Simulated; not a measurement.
Q: The mean radii <r> (bohr) of the occupied orbitals of an atom or ion are listed with their occupations. All-electron calculation, scalar-relativistic Kohn-Sham, LDA (Slater exchange, Perdew-Wang correlation), spin-unpolarised, spherical densities, point nucleus. Program: a radial shooting solver on a logarithmic mesh with Libxc functionals.

| orbital | occ. | <r> |
|---|---|---|
| 1s | 2 | 0.01008 |
| 2s | 2 | 0.04239 |
| 2p | 6 | 0.04257 |
| 3s | 2 | 0.1106 |
| 3p | 6 | 0.1202 |
| 3d | 10 | 0.1108 |
| 4s | 2 | 0.2363 |
| 4p | 6 | 0.2649 |
| 4d | 10 | 0.2735 |
| 4f | 14 | 0.2602 |
| 5s | 2 | 0.4678 |
| 5p | 6 | 0.5418 |
| 5d | 10 | 0.6136 |
| 6s | 2 | 0.9670 |
| 5f | 14 | 0.7499 |
| 6p | 5 | 1.218 |
| 7s | 1 | 2.500 |
| 6d | 9 | 1.821 |
| 7p | 1 | 4.266 |

Name the element and its charge.

A: Z = 110, darmstadtium, charge 0: Ds in [Hg] 5f14 6p5 6d9 7s1 7p1. The 1s radius gives Z: for a bare nucleus <r> = (2 gamma + 1)/(2Z) with gamma = sqrt(1 - (Z/c)^2), 0.009967 bohr for Z = 110, and screening makes it slightly larger (0.01008 here). The occupations add up to 110, and the charge is Z minus that.

The run behind this needed 0.23 s on one thread (processor not recorded).
